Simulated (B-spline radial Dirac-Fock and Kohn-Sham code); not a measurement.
# Internal conversion coefficients of Bh at 13.7 keV

Z = 107 (bohrium), transition energy 13.7 keV. These are calculated numbers from an atomic code on a B-spline grid; the model is a Dirac-Hartree-Slater potential of the neutral atom with a Latter tail (no hole, which puts coefficients of high multipoles low close above an edge), finite nucleus with surface currents. The K shell is not open to conversion at this energy. Subshells that would emit electrons below 1 keV are left out.

```tsv
subshell	electron energy (keV)	E1	E4	E5	M2	M3
M1	4.72	0.355	1.38e+06	1.75e+07	437000	4.13e+07
M2	5.16	0.699	1.09e+09	2.51e+10	17200	587000
M3	7.19	1.66	7.53e+08	1.84e+10	285000	4.58e+08
M4	7.90	1.49	7.00e+09	1.47e+12	6410	4.22e+06
M5	8.26	1.85	8.31e+09	1.48e+12	149	1.45e+07
total		8.29	2.61e+10	5.20e+12	1.06e+06	7.42e+08
```

Q: For a pure E1 transition, what fraction of decays emits a photon?

A: 1/(1 + α) = 0.108 with the total α = 8.29; the total includes the outer subshells that are not listed.
